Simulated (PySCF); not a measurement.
Level of theory: PySCF, delta-SCF UKS SCAN, pcX-2 on the ionised atom, pcseg-1 elsewhere, spin-free X2C. Geometries: PBE0-D3(BJ)/def2-SVP; isolated species, one conformer each. Kα1 is taken as the energy difference of the 1s-hole and 2p3/2-hole states at the ground state's geometry. 2p3/2 and 2p1/2 are the ΔSCF energy of one spin-free 2p hole plus the eigenvalues of a spin–orbit and ligand-field matrix of the shell.

| site | Si 2p3/2 (eV) |
| --- | --- |
| silicon in `O=CO[SiH2]N1CCCC1` | 107.49 |
| silicon in `OB(O)[SiH3]` | 106.25 |
| silicon in `F[SiH2][CH2][GeH3]` | 107.80 |
| silicon in `C(F)[SiH2][GeH3]` | 106.64 |

Question: What are the Si 1s binding energies, and the Kα1 emission energies that follow?

Answer: 
```json
{"site": "silicon in `OB(O)[SiH3]`", "bonded to": "3 H and B", "1s (eV)": "1845.96", "2p3/2 (eV)": "106.25", "Kα1 = 1s − 2p3/2 (eV)": "1739.71"}
{"site": "silicon in `C(F)[SiH2][GeH3]`", "bonded to": "C, 2 H and Ge", "1s (eV)": "1846.34", "2p3/2 (eV)": "106.64", "Kα1 = 1s − 2p3/2 (eV)": "1739.70"}
{"site": "silicon in `O=CO[SiH2]N1CCCC1`", "bonded to": "O, N and 2 H", "1s (eV)": "1847.48", "2p3/2 (eV)": "107.49", "Kα1 = 1s − 2p3/2 (eV)": "1739.99"}
{"site": "silicon in `F[SiH2][CH2][GeH3]`", "bonded to": "F, C and 2 H", "1s (eV)": "1847.72", "2p3/2 (eV)": "107.80", "Kα1 = 1s − 2p3/2 (eV)": "1739.92"}
```

Ranges: 1s 1.76 eV, 2p3/2 1.55 eV, Kα1 0.29 eV. A straight-line fit of 1s on 2p3/2 has slope 1.18.

Timing: 4 timed runs behind this (inputs of 9 to 20 atoms) took 17 s to 8.2 min of wall time each, on one thread of Arm Neoverse N1 (where recorded). Some hosts were shared with other jobs, which can slow a run.
